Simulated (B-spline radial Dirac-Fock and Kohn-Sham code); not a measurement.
ΔSCF core binding energies without Breit or QED terms, calculated with an atomic code on a B-spline grid.

A sound run for the At⁶⁺ ion, 1s2 2s2 2p6 3s2 3p6 3d10 4s2 4p6 4d10 4f14 5s2 5p6 5d10 6s1: The ground state converged in 10 iterations, with total energy -22901.99910 Ha, virial ratio 1.84857 and highest orbital energy -85.46 eV. ΔSCF binding energies: K (1s) 96360.5 eV, L3 (2p3/2) 14333.1 eV, M5 (3d5/2) 2867.6 eV.

A second run, with one unsound setting: The ground state converged in 9 iterations, with total energy -18425.65865 Ha, virial ratio 1.26641 and highest orbital energy -39.48 eV. ΔSCF binding energies: K (1s) 71448.3 eV, L3 (2p3/2) 9984.4 eV, M5 (3d5/2) 4223.4 eV.

```
iter   energy (Ha)        error
   1   -18381.43695915  3.33e+01
   2   -18425.56460579  2.67e+00
   3   -18425.63525891  1.19e+00
   4   -18425.65268704  5.38e-01
   5   -18425.65862022  4.86e-02
   6   -18425.65865344  3.47e-03
   7   -18425.65865407  4.48e-05
   8   -18425.65865408  2.60e-06
   9   -18425.65865408  5.68e-08
```

Task: Which fault fits the second run best?
A. mesh too coarse
B. unbound anion
C. tolerance below the noise
D. speed of light below Z

Result: A. The input had h = 2.0: h is too large to resolve the orbitals.
